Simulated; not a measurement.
Values are calculated unless marked as measured or tabulated.
Charge is removed step by step from the 7s1/2 level of Fm, starting from [Rn] 5f12 7s2. Level of theory: Dirac Kohn-Sham, PBE, spin-unpolarised, spherical densities, finite nucleus; open shells fill j = l - 1/2 first; Fermi nuclear charge, rms radius 5.89 fm (estimated from 0.836 A^(1/3) + 0.57 fm) (a radial shooting solver on a logarithmic mesh with Libxc functionals).

| removed (e) | E - E(0) (eV) | eigenvalue (eV) | E minus straight line (eV) |
|---|---|---|---|
| 0 | 0.000 | -4.053 | 0.000 |
| 0.25 | 1.175 | -5.353 | -0.510 |
| 0.5 | 2.681 | -6.707 | -0.689 |
| 0.75 | 4.532 | -8.109 | -0.522 |
| 1 | 6.739 | -9.556 | 0.000 |

Removing the whole electron costs 6.739 eV by Delta-SCF, against 4.053 eV from minus the eigenvalue at the starting occupation. Slater's transition state (half an electron removed) gives 6.707 eV. Integrating minus the eigenvalue over the occupation (Janak's theorem) gives 6.739 eV. The mean slope of the eigenvalue, de/dn, is 5.50 eV per electron. Ionisation energy of Fm in the NIST Atomic Spectra Database: 6.5 eV (semi-empirical).

Beside tabulated values, note that spin-unpolarised runs miss the spin-polarisation part of the exchange energy of open shells.

Run times: 5 timed runs behind this took 0.22 to 0.23 s of wall time each (median 0.22 s), on one thread (processor not recorded).
